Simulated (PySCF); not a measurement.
Two species compared at the same levels of theory.

First species: In(NEt3)H3, C6H18InN.
Geometry (PBE0-D3(BJ)/def2-SVP, Å), atoms numbered from 1 in this order:
```
atom  x, y, z in Å
In1    0.1689    0.1037   -2.5203
N2     0.1556    0.0537   -0.0966
C3    -1.0310   -0.6795    0.3793
C4    -2.3556   -0.0379    0.0195
C5     0.1568    1.4781    0.2958
C6     0.0915    1.7750    1.7861
C7     1.3988   -0.5999    0.3545
C8     1.5865   -2.0298   -0.1127
H9    -0.9625   -0.8241    1.4759
H10   -0.9908   -1.6806   -0.0718
H11   -2.5241    0.9146    0.5426
H12   -3.1733   -0.7174    0.2998
H13   -2.4300    0.1490   -1.0625
H14    1.0694    1.9191   -0.1361
H15   -0.6813    1.9663   -0.2214
H16    0.9507    1.3700    2.3401
H17   -0.8273    1.3852    2.2496
H18    0.0934    2.8650    1.9339
H19    1.4506   -0.5701    1.4596
H20    2.2294    0.0153   -0.0251
H21    0.8548   -2.7216    0.3282
H22    2.5855   -2.3742    0.1920
H23    1.5231   -2.1120   -1.2076
H24    1.8984    0.2968   -2.6665
H25   -0.8302    1.5190   -2.7400
H26   -0.5488   -1.4579   -2.8262
```

Second species: C₄H₅NO.
SMILES with atom numbers: `[N:1]#[C:2][CH2:3][C@@H:4]1[CH2:5][O:6]1` (hydrogens: H7, H8 on C3; H9 on C4; H10, H11 on C5)

Levels: CAM-B3LYP/def2-SVPD for HOMO energy, LUMO energy, HOMO–LUMO gap and static isotropic polarisability; TDDFT CAM-B3LYP/def2-SVPD for lowest singlet excitation; TDA CAM-B3LYP/def2-SVPD for lowest triplet excitation (Tamm–Dancoff). Geometries: PBE0-D3(BJ)/def2-SVP. Each species is one conformer at its optimised geometry, gas phase (atoms past krypton carry core potentials, spin–orbit coupling is left out). Electronic properties by PySCF.

Dipoles, sizes and rotational constants follow the conformer. The torsions of the flexible species, by atom-mapped SMILES:
- `[N:1]#[C:2][CH2:3][C@@H:4]1[CH2:5][O:6]1`: C2–C3–C4–C5 -96°

(1) Which of the two has the higher HOMO–LUMO gap, and by how much?

(2) Which has the higher HOMO energy?

(3) Which of the two has the higher static isotropic polarisability, and by how much?

(4) Which of the two has the higher S1 energy, and by how much?

(5) Which of the two has the higher LUMO energy, and by how much?

(6) Which has the higher T1 energy?

Answers

(1) The second: 11.11 eV against 9.36 eV, a difference of 1.75 eV.

(2) The first: -8.51 eV against -10.09 eV, a difference of 1.58 eV.

(3) The first: 123.7 au against 52.7 au, a difference of 71.0 au.

(4) The second: 7.61 eV against 6.31 eV, a difference of 1.30 eV.

(5) The second: 1.02 eV against 0.85 eV, a difference of 0.17 eV.

(6) The second: 6.28 eV against 5.87 eV, a difference of 0.41 eV.

On the first: S1 lies 3.05 eV below the HOMO–LUMO gap; its leading configuration is HOMO→LUMO+1, weight 0.72. The principal polarisabilities are 118.8, 124.2 and 128.1 au; their mean is the isotropic value. Atoms past krypton carry effective core potentials; spin–orbit coupling is left out.

On the second: The 10 singlets span 7.61 to 9.10 eV, and their oscillator strengths add up to 0.10. The principal polarisabilities are 44.3, 49.3 and 64.3 au; their mean is the isotropic value.

Cost: two timed runs behind this (TDDFT CAM-B3LYP/def2-SVPD; inputs of 11 to 26 atoms) took 3.1 min of wall time each, on one thread of Arm Neoverse V1 (where recorded). Some hosts were shared with other jobs.
